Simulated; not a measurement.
Results of a calculation; reference values are marked as such.
Exchange energies: the exact (Fock) value of the Kohn-Sham orbitals and density-functional approximations, as 100 (|E| - |E exact|)/|E exact|, negative where the magnitude is too small. Species: S+ [Ne] 3s2 3p3; Ca2+ [Ar]. Level of theory: non-relativistic Kohn-Sham, exchange-only B88, spin-polarised, spherical densities, point nucleus (a radial shooting solver on a logarithmic mesh with Libxc functionals). Every spin shell is full or empty, so the densities are truly spherical. Functionals are evaluated on that one density, not self-consistently.

[
 {"functional": "exact (hartree)", "S+": "-24.7478", "Ca2+": "-34.9242"},
 {"functional": "LDA", "S+": "-7.96", "Ca2+": "-7.43"},
 {"functional": "PBEsol", "S+": "-3.49", "Ca2+": "-3.31"},
 {"functional": "WC", "S+": "-1.60", "Ca2+": "-1.48"},
 {"functional": "AM05", "S+": "-6.96", "Ca2+": "-6.57"},
 {"functional": "SOGGA", "S+": "-3.53", "Ca2+": "-3.35"},
 {"functional": "B86b", "S+": "+0.09", "Ca2+": "+0.03"},
 {"functional": "G96", "S+": "+0.08", "Ca2+": "+0.11"},
 {"functional": "MS2", "S+": "+0.11", "Ca2+": "-0.01"},
 {"functional": "TASK", "S+": "-2.98", "Ca2+": "-2.89"},
 {"functional": "MVS", "S+": "-0.21", "Ca2+": "-0.18"}
]

Run times: two timed runs behind this needed 0.09 s of wall time each, on one thread (processor not recorded).
